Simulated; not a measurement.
The numbers below are computed, except where a source is named.
Charge is removed step by step from the 7s down level of neutral livermorium, starting from [Rn] 5f14 6d10 7s(up 1, down 1) 7p4. Level of theory: scalar-relativistic Kohn-Sham, BLYP, spin-polarised, spherical densities, finite nucleus; open shells are filled with parallel spins first (spin-orbit coupling, left out, can overturn this in heavy ions); Fermi nuclear charge, rms radius 6.12 fm (estimated from 0.836 A^(1/3) + 0.57 fm) (a radial shooting solver on a logarithmic mesh with Libxc functionals).

| removed (e) | E - E(0) (eV) | eigenvalue (eV) | E minus straight line (eV) |
|---|---|---|---|
| 0 | 0.000 | -20.926 | 0.000 |
| 0.125 | 2.679 | -21.960 | -0.474 |
| 0.25 | 5.488 | -23.016 | -0.818 |
| 0.375 | 8.430 | -24.093 | -1.028 |
| 0.5 | 11.508 | -25.188 | -1.102 |
| 0.625 | 14.724 | -26.302 | -1.039 |
| 0.75 | 18.080 | -27.431 | -0.835 |
| 0.875 | 21.578 | -28.577 | -0.490 |
| 1 | 25.220 | -29.736 | 0.000 |

Removing the whole electron costs 25.220 eV by Delta-SCF, against 20.926 eV from minus the eigenvalue at the starting occupation. Slater's transition state (half an electron removed) gives 25.188 eV. Integrating minus the eigenvalue over the occupation (Janak's theorem) gives 25.236 eV. In this scalar-relativistic scheme the density is built from large components alone, so the theorem holds only approximately. The mean slope of the eigenvalue, de/dn, is 8.81 eV per electron.

Run times: 9 timed runs behind this took 0.48 to 0.5 s of wall time each (median 0.49 s), on one thread (processor not recorded).
